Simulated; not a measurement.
```yaml
crystal:
  periodic: [false, false, false]
  atoms:
    - {symbol: Si, position_ang: [-0.676332, -2.305750, 1.358420]}
    - {symbol: Si, position_ang: [-1.183276, 1.606829, -0.876842]}
    - {symbol: Si, position_ang: [3.693601, -0.760106, 0.113343]}
    - {symbol: Si, position_ang: [-1.971094, -0.313802, 1.038651]}
    - {symbol: Si, position_ang: [3.320349, 1.683170, 0.611033]}
    - {symbol: Si, position_ang: [2.904732, -0.102984, 2.375902]}
    - {symbol: Si, position_ang: [-3.921186, -1.279830, -0.066378]}
    - {symbol: Si, position_ang: [0.492767, 1.377537, -2.626037]}
    - {symbol: Si, position_ang: [1.753021, 0.486043, -0.839372]}
    - {symbol: Si, position_ang: [1.324283, -1.166190, 0.807758]}
    - {symbol: Si, position_ang: [-2.940575, 0.260637, -1.588492]}
    - {symbol: Si, position_ang: [-1.702133, -2.032371, -0.747688]}
    - {symbol: Si, position_ang: [1.055620, 1.119421, 1.343170]}
    - {symbol: Si, position_ang: [-0.929897, -0.489010, -2.368521]}
    - {symbol: Si, position_ang: [-1.219891, 1.916427, 1.465033]}
basis:
  gaussian: {orbitals: def2-TZVP}
hamiltonian: {xc: pbe0, dispersion: d4}
scf: {omitted_lower_state_checks: [starts]}
output: {orbitals: {seedname: orbitals}}
```

```sh
$ dft run in.yaml --threads 4 --pin off --events-out ev --progress --plain --max-ram 6963MiB
```

Task: Does this run fit into the memory that it is given?

Result: No. It has 555 basis functions, and the program plans for 9 GiB where 7 GiB are given.

Run time: the PBE0-D4/def2-TZVP single point behind this (15 atoms in its input) lasted 19 s of wall time on 4 threads of Arm Neoverse V1. The host was shared with other jobs. The program was a development build.
